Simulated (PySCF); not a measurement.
Homolysis of 2-mercaptopyridine, bond by bond

Parent: 2-mercaptopyridine, `S=c1cccc[nH]1` (C5H5NS). Optimised structure (Å), atoms numbered from 1:
```
S     3.0401    0.1843   -0.0154
C     1.3804    0.1333   -0.0099
C     0.5014    1.2686   -0.0203
C    -0.8596    1.1233   -0.0148
C    -1.4566   -0.1672    0.0013
C    -0.6240   -1.2492    0.0114
N     0.7193   -1.0811    0.0059
H     0.9738    2.2510   -0.0326
H    -1.4973    2.0110   -0.0230
H    -2.5375   -0.3016    0.0057
H    -0.9794   -2.2810    0.0240
H     1.3369   -1.8887    0.0133
```

Energies: M06-2X/def2-TZVP (PySCF, density fitting, integration grid level 3) on PBE0-D3(BJ)/def2-SVP structures. Zero-point and thermal terms (298.15 K, 1 bar) come from unscaled GFN2-xTB harmonic frequencies, with soft modes damped to free rotors in the entropy. These were taken at the GFN2-xTB minima.

| bond | r / Å | radicals | BDE(298 K) / eV | BDFE / eV | D₀ / eV | Dₑ / eV |
| --- | --- | --- | --- | --- | --- | --- |
| N7–H | 1.017 | `S=C1C=CC=C[N]1` + H• | 3.69 | 3.32 | 3.63 | 3.97 |
| C4–H | 1.093 | `S=c1c[c]cc[nH]1` + H• | 4.79 | 4.42 | 4.73 | 5.08 |
| C6–H | 1.091 | `S=c1ccc[c][nH]1` + H• | 4.90 | 4.53 | 4.83 | 5.18 |
| C3–H | 1.090 | `S=c1[c]ccc[nH]1` + H• | 4.92 | 4.54 | 4.86 | 5.22 |
| C5–H | 1.089 | `S=c1cc[c]c[nH]1` + H• | 4.99 | 4.61 | 4.92 | 5.29 |

Homolysis to relaxed radicals in the gas phase; the table need not hold every single bond outside rings.

Weakest of these: N7–H (3.69 eV); highest value: C5–H (4.99 eV).

Caveats: the order of C4–H and C6–H, of C6–H and C3–H, of C3–H and C5–H is undecided: the gaps lie inside the method's error (some 10 kJ/mol, one structure a species); radicals beside a multiple bond are drawn in one resonance form, and their spin spreads.

Run with `OMP_NUM_THREADS=1 python redox_run.py task.json out` on 1 thread of Arm Neoverse N1, a shared host. Structures, frequencies and single points: 18 min of wall time.
